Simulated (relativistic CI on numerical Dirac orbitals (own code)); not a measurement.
## Electric-dipole transitions in Pa⁶²⁺

These numbers are calculated, not measured: Dirac-Coulomb-Breit CI, separate exchange-only KLI orbitals for each configuration, model QED, unscaled Slater integrals (own radial code, finite nucleus).

Configurations in the expansion (outside the closed core [Ar]): 3d¹⁰4s, 3d¹⁰4p, 3d¹⁰4d, 3d¹⁰4f, 3d¹⁰5s, 3d¹⁰5p, 3d¹⁰5d, 3d¹⁰5f, 3d¹⁰5g, 3d⁹4p², 3d⁹4s², 3d¹⁰6s, 3d⁸4s4p², 3d¹⁰6p, 3d⁹4p4d, 3d¹⁰6d. Levels of other configurations are missing.

```tsv
λ vac (nm)	Lower	Upper	A (s⁻¹)	E lower (eV)	E upper (eV)
0.74340	3d¹⁰4p ²P°3/2 [3]	3d¹⁰5d ²D5/2 [12]	2.08e+13	447.99	2115.79
0.79618	3d¹⁰4d ²D3/2 [4]	3d¹⁰5f ²F°5/2 [13]	3.84e+13	656.52	2213.75
0.82385	3d¹⁰4d ²D5/2 [5]	3d¹⁰5f ²F°7/2 [14]	4.17e+13	719.21	2224.14
0.92550	3d¹⁰4f ²F°5/2 [6]	3d¹⁰5g ²G7/2 [15]	7.24e+13	937.92	2277.56
0.93526	3d¹⁰4f ²F°7/2 [7]	3d¹⁰5g ²G9/2 [16]	7.41e+13	956.47	2282.13
0.93847	3d¹⁰4p ²P°3/2 [3]	3d¹⁰5s ²S1/2 [8]	2.54e+13	447.99	1769.12
0.98000	3d¹⁰4d ²D5/2 [5]	3d¹⁰5p ²P°3/2 [10]	7.76e+12	719.21	1984.36
1.0482	3d¹⁰4d ²D3/2 [4]	3d¹⁰5p ²P°1/2 [9]	1.35e+13	656.52	1839.39
1.4292	3d¹⁰5p ²P°3/2 [10]	3d¹⁰6d ²D5/2 [23]	5.32e+12	1984.36	2851.85
1.8384	3d¹⁰5p ²P°3/2 [10]	3d¹⁰6s ²S1/2 [18]	9.44e+12	1984.36	2658.76
1.8714	3d¹⁰5d ²D5/2 [12]	3d¹⁰6p ²P°3/2 [20]	3.69e+12	2115.79	2778.31
2.0228	3d¹⁰5d ²D3/2 [11]	3d¹⁰6p ²P°1/2 [19]	6.02e+12	2085.03	2697.97
2.3810	3d⁹4p² ²D3/2 [25]	3d⁹4p4d ²D°3/2 [71]	5.05e+12	3073.18	3593.89
2.3832	3d⁹4p² ²D5/2 [24]	3d⁹4p4d ²D°5/2 [48]	5.27e+12	2892.72	3412.97
2.4000	3d⁹4p² ²D5/2 [24]	3d⁹4p4d ²F°7/2 [47]	5.10e+12	2892.72	3409.32
2.4027	3d⁹4p² ²D3/2 [25]	3d⁹4p4d ²F°5/2 [70]	5.16e+12	3073.18	3589.19
2.4045	3d⁹4p² ²F5/2 [39]	3d⁹4p4d ²G°7/2 [129]	3.36e+12	3379.58	3895.21
2.4064	3d⁹4p² ⁴D7/2 [26]	3d⁹4p4d ²G°9/2 [88]	1.58e+12	3188.19	3703.41
2.4065	3d⁹4p² ²D5/2 [24]	3d⁹4p4d ²P°3/2 [46]	5.06e+12	2892.72	3407.92
2.4139	3d⁹4p² ²F7/2 [33]	3d⁹4p4d ²G°9/2 [98]	3.47e+12	3200.70	3714.32
2.4166	3d¹⁰4p ²P°1/2 [2]	3d¹⁰4d ²D3/2 [4]	3.89e+12	143.47	656.52
2.4190	3d⁹4p² ²G7/2 [37]	3d⁹4p4d ²H°9/2 [127]	4.33e+12	3374.12	3886.67
2.4220	3d⁹4p² ⁴D7/2 [26]	3d⁹4p4d ⁴P°5/2 [86]	2.91e+12	3188.19	3700.11
2.4223	3d⁹4p² ²G9/2 [29]	3d⁹4p4d ²H°11/2 [91]	4.32e+12	3194.79	3706.64
2.4376	3d⁹4p² ²G9/2 [29]	3d⁹4p4d ²G°9/2 [88]	1.63e+12	3194.79	3703.41
2.7676	3d¹⁰4s ²S1/2 [1]	3d¹⁰4p ²P°3/2 [3]	2.77e+12	0.00	447.99
4.4036	3d⁹4p² ²F7/2 [61]	3d⁹4p4d ²G°9/2 [114]	1.02e+12	3500.55	3782.10
4.4060	3d¹⁰4d ²D3/2 [4]	3d¹⁰4f ²F°5/2 [6]	5.82e+11	656.52	937.92
4.4500	3d⁹4p² ²F7/2 [83]	3d⁹4p4d ²G°9/2 [142]	1.32e+12	3680.82	3959.44
4.4557	3d⁹4p² ⁴F9/2 [60]	3d⁹4p4d ⁴G°11/2 [112]	1.32e+12	3500.43	3778.70
4.5713	3d¹⁰4p ²P°3/2 [3]	3d¹⁰4d ²D5/2 [5]	7.46e+11	447.99	719.21
4.5847	3d⁹4p² ⁴D7/2 [26]	3d⁹4p4d ⁴F°9/2 [50]	6.79e+11	3188.19	3458.62
4.6080	3d⁹4p² ²F7/2 [33]	3d⁹4p4d ²G°9/2 [58]	4.76e+11	3200.70	3469.76
4.6333	3d⁹4p² ²G7/2 [37]	3d⁹4p4d ²H°9/2 [75]	6.18e+11	3374.12	3641.72
4.6381	3d⁹4p² ²G9/2 [29]	3d⁹4p4d ²H°11/2 [52]	6.16e+11	3194.79	3462.10
5.0475	3d¹⁰5p ²P°1/2 [9]	3d¹⁰5d ²D3/2 [11]	1.22e+12	1839.39	2085.03
5.2258	3d¹⁰4d ²D5/2 [5]	3d¹⁰4f ²F°7/2 [7]	3.76e+11	719.21	956.47
5.7605	3d¹⁰5s ²S1/2 [8]	3d¹⁰5p ²P°3/2 [10]	8.27e+11	1769.12	1984.36
9.0846	3d¹⁰6p ²P°1/2 [19]	3d¹⁰6d ²D3/2 [22]	4.68e+11	2697.97	2834.45
9.4333	3d¹⁰5p ²P°3/2 [10]	3d¹⁰5d ²D5/2 [12]	2.42e+11	1984.36	2115.79
9.6322	3d¹⁰5d ²D3/2 [11]	3d¹⁰5f ²F°5/2 [13]	1.98e+11	2085.03	2213.75
10.371	3d¹⁰6s ²S1/2 [18]	3d¹⁰6p ²P°3/2 [20]	3.12e+11	2658.76	2778.31
11.443	3d¹⁰5d ²D5/2 [12]	3d¹⁰5f ²F°7/2 [14]	1.27e+11	2115.79	2224.14
16.860	3d¹⁰6p ²P°3/2 [20]	3d¹⁰6d ²D5/2 [23]	9.53e+10	2778.31	2851.85
21.381	3d¹⁰5f ²F°7/2 [14]	3d¹⁰5g ²G9/2 [16]	1.22e+10	2224.14	2282.13
```

Terms are leading LS components. Brackets give the number of a level in order of energy, since labels repeat. The list gives strong lines, with weight on those to low levels, without lines whose two gauges differ by over a factor of 2.5, among the lowest 147 of 358 levels, so that lines to higher ones, which can be the strongest, are missing. Levels whose partners in the same complex of configurations lie outside the list can be far off, and so can their lines. Rates are taken at the computed energies, electric ones in the length gauge.

At this charge energies of transitions that change n are usually good to better than 1 %, and those within a shell (Δn = 0) to a few per cent.

LS names give the leading component of a level, which can be under half, so a name can repeat, a term be missing and a line seem to break the LS rules.

Timing: the calculation behind this took 0.56 s of wall time on one thread (processor not recorded).
